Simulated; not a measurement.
Mulliken charges of `O/C=[C](\S)[InH2]` from PBE/def2-TZVPP (PBE0-D4/def2-TZVP geometry).

```
atom   x (Å)   y (Å)   z (Å)  charge (e)
  O1  -0.155  -1.182   2.051      -0.216
  C2  -0.300  -0.170   1.200       0.050
  C3   0.181  -0.101  -0.058      -0.228
  S4   1.195  -1.477  -0.567      -0.211
 In5  -0.139   1.646  -1.223       0.449
  H6   0.366  -1.861   1.580       0.189
  H7  -0.876   0.643   1.635       0.111
  H8   0.296  -2.123  -1.332       0.118
  H9  -1.070   2.891  -0.472      -0.139
 H10   0.501   1.735  -2.814      -0.124
```

By hand: the dipole of these point charges (1 e Å = 4.8032 D).

Σ q r = (-0.244, 0.173, -0.062) e Å, of length 0.305 e Å = 1.46 D.

How does the dipole of the full density compare? (Best estimate.)

Computed: (-0.125, -0.082, -0.052) e Å, 0.76 D; the point charges give 1.92 times that, at 66° from its direction.

Point charges leave out the atoms' own dipoles, such as those of lone pairs, and Mulliken's split depends on the basis, so the two needn't agree.

Wall-clock times of runs on this molecule (10 atoms): PBE0-D4/def2-TZVPP single point, 4.4 s; PBE0-D4/def2-TZVP relaxation, 92 s; PBE0-D4/def2-TZVP vibrational analysis, 3.5 min. They ran on 4 threads of Intel Xeon Platinum 8259CL. The hosts were shared with other jobs. The program was a development build.
